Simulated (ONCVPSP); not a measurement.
## Cutoff test, Pu (Z = 94), ONCV

```
Element                 : Pu (Z = 94)
Generator               : ONCVPSP 4.0.1
Type                    : optimised norm-conserving Vanderbilt (ONCV)
Functional              : PBE
Relativity              : scalar-relativistic
Frozen core             : [Xe] 4f14 5d10
Valence charge          : 16
Reference configuration : 5f6 6s2 6p6 7s1 (charge +1)
Partial waves           : 6s+7s: rc 1.95 bohr, ncon 3, nbas 7, qcut 5.4 1/bohr, 2 projectors; 6p: rc 1.85 bohr, ncon 3, nbas 6, qcut 3.8 1/bohr, 3 projectors, debl 2.9 Ha; d scattering state at 0.17 Ha: rc 1.90 bohr, ncon 4, nbas 8, qcut 5.3 1/bohr, 1 projector; 5f: rc 1.65 bohr, ncon 4, nbas 9, qcut 10.4 1/bohr, 1 projector
Local potential         : polynomial inside 1.50 bohr (lpopt 2, dvloc0 0 Ha)
Core correction         : polynomial model core, fcfact 0.2
```

In the d channel the program set the typed energies aside and used 0.050 Ha.

**Question.** For each optimised wave give the share of its norm inside rc, the residual kinetic energy above qcut (Ha) and the cutoffs (Ha) for errors of 10, 1, 0.1 and 0.01 mHa per electron.

**Answer.**

| wave | norm inside rc | residual KE | 10 mHa | 1 mHa | 0.1 mHa | 0.01 mHa |
| --- | --- | --- | --- | --- | --- | --- |
| 6s | 0.880 | 3.7e-05 | 9.0 | 11.5 | 13.8 | 37.4 |
| 7s | 0.054 | 2.1e-05 | 7.5 | 10.7 | 13.2 | 18.1 |
| 6p | 0.597 | 6.7e-03 | 4.5 | 28.8 | 48.6 | 100.0 |
| p projector 2 | 0.077 | 1.6e-02 | 8.3 | 20.3 | 38.3 | 45.1 |
| p projector 3 | 0.076 | 6.7e-02 | 12.9 | 26.0 | 57.1 | 83.2 |
| d projector 1 | 0.068 | 7.3e-06 | 3.2 | 4.7 | 9.8 | 13.7 |
| 5f | 0.722 | 2.1e-06 | 35.6 | 42.1 | 46.9 | 51.5 |

The occupied waves need 42 Ha and 49 Ha for 1 and 0.1 mHa. Note: no bound ghost flagged; GHOST(+) flagged for s at 121.6 eV.

Run time: the ONCVPSP run behind this needed 4.8 s of wall time on one thread (processor not recorded).
